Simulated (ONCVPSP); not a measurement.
Hf (Z = 72): excitation energies, all-electron against ONCV

Hf (Z = 72), optimised norm-conserving Vanderbilt (ONCV), made with ONCVPSP 4.0.1 (PBEsol, scalar-relativistic). Core [Kr] 4d10 4f14, reference 5s2 5p6 5d2 6s1 (charge +1). Waves: 5s+6s: rc 1.75 bohr, ncon 3, nbas 8, qcut 7.2 1/bohr, 2 projectors; 5p: rc 2.05 bohr, ncon 4, nbas 8, qcut 8.2 1/bohr, 1 projector; 5d: rc 2.10 bohr, ncon 3, nbas 6, qcut 5.2 1/bohr, 2 projectors, debl 2.6 Ha; f scattering state at 0.39 Ha: rc 2.10 bohr, ncon 4, nbas 8, qcut 6 1/bohr, 2 projectors, debl 2 Ha. Local part: polynomial inside 1.55 bohr (lpopt 4, dvloc0 0 Ha). Core correction: none.

Energies are relative to the spin-unpolarised reference configuration 5s2 5p6 5d2 6s1; without spin polarisation the order of configurations can differ from experiment.

| valence configuration | charge | ΔE all-electron (eV) | error AE − PS (meV) |
| --- | --- | --- | --- |
| 5s2 5p6 5d2 6s2 | 0 | -8.009 | +4.0 |
| 5s2 5p6 5d2 6s0 | +2 | 14.163 | +3.9 |
| 5s2 5p6 5d1 6s0 | +3 | 35.938 | -7.2 |
| 5s1 5p6 5d2 6s2 | +1 | 65.125 | -378 |

Levels in the configuration 5s2 5p6 5d2 6s0:

```csv
level,all-electron (eV),pseudo (eV)
5s,-82.112,-82.164
5p,-50.646,-50.679
5d,-16.694,-16.689
```

Note: ghosts flagged at negative energy: s at -1007.1 eV, f at -496.9 eV; GHOST(+) flagged for f at 563.7 eV. A true bound ghost makes a file unfit for plane-wave use.

Time and hardware: the ONCVPSP run behind this took 4.6 s (wall time) on one thread (processor not recorded).
